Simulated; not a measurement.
Results of a calculation; reference values are marked as such.
Species: No92+. Configuration: [Ne].

Level of theory: Dirac Kohn-Sham, PBE, spin-unpolarised, spherical densities, finite nucleus; Fermi nuclear charge, rms radius 5.9 fm (estimated from 0.836 A^(1/3) + 0.57 fm) (a radial shooting solver on a logarithmic mesh with Libxc functionals).

Energy parts (Ry):
| part | energy |
|---|---|
| total | -46541.5535 |
| kinetic | 65782.8962 |
| electron-nucleus | -114419.2979 |
| Hartree | 2536.8592 |
| exchange-correlation | -442.0110 |

Orbitals (lengths in bohr, moments of r in powers of bohr; <r^-3> diverges for s and p1/2):
| orbital | occ. | eigenvalue (Ry) | <r^-3> | <r^4> |
|---|---|---|---|---|
| 1s1/2 | 2 | -11758.27 | - | 1.102e-07 |
| 2s1/2 | 2 | -2862.305 | - | 0.00001330 |
| 2p1/2 | 2 | -2809.811 | - | 7.222e-06 |
| 2p3/2 | 4 | -2317.812 | 53780 | 0.00001622 |
| 3s1/2 | 0 | -1174.600 | - | 0.0003634 |
| 3p1/2 | 0 | -1156.740 | - | 0.0002878 |
| 3p3/2 | 0 | -1017.631 | 17100 | 0.0004856 |
| 3d3/2 | 0 | -998.6041 | 3195 | 0.0002659 |
| 3d5/2 | 0 | -969.6109 | 2297 | 0.0003074 |

The highest occupied level is 2p3/2 at -31535 eV. For comparison, the ionisation energy in NIST's Atomic Spectra Database is 31700 eV (theoretical). In exact Kohn-Sham theory the highest level is minus the ionisation energy, but local and semilocal functionals leave it too shallow, through self-interaction and a potential that decays too fast; potentials with the right tail come closer.

Cost: the calculation behind this needed 0.07 s (wall time) on one thread (processor not recorded).
